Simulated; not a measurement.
C7H12 can be A, `CC1=CCCCC1`, or B, `CCC1C=CCC1`.

Computed with an electronic-structure code on PBE0-D4/def2-TZVP structures; ΔE is electronic, products minus reactants. CCSD(T)/CBS is the MP2 limit (def2-TZVPP, def2-QZVPP) plus CCSD(T) − MP2 in def2-TZVPP, frozen cores. Functionals use def2-TZVPP. B3LYP here is the variant with VWN-RPA as its local correlation; programs differ in this. One conformer a species, not always the lowest.

(1) Which is lower in electronic energy at CCSD(T)/CBS, and by how much? (Best estimate.)

(2) Give E(B) − E(A) in kcal/mol with MP2/def2-TZVPP, B3LYP-D4, HF/def2-TZVPP, PBE-D4, B3LYP, PBE0-D4, CCSD/def2-TZVPP. (Best estimate.)

Largest T1 diagnostic: 0.010.

Answers

(1) Computed: A, by 6.4 kcal/mol.

(2) Computed: MP2/def2-TZVPP 6.4, B3LYP-D4 7.6, HF/def2-TZVPP 6.6, PBE-D4 7.4, B3LYP 7.1, PBE0-D4 7.5, CCSD/def2-TZVPP 6.5. None reverses the order clearly.

Wall times of runs on species here: PBE0-D4/def2-TZVP relaxation (2 runs), 21 to 27 s each. They ran on one NVIDIA H100 GPU, with 2 threads of AMD EPYC 7R13. Shared hosts and GPUs; development build.
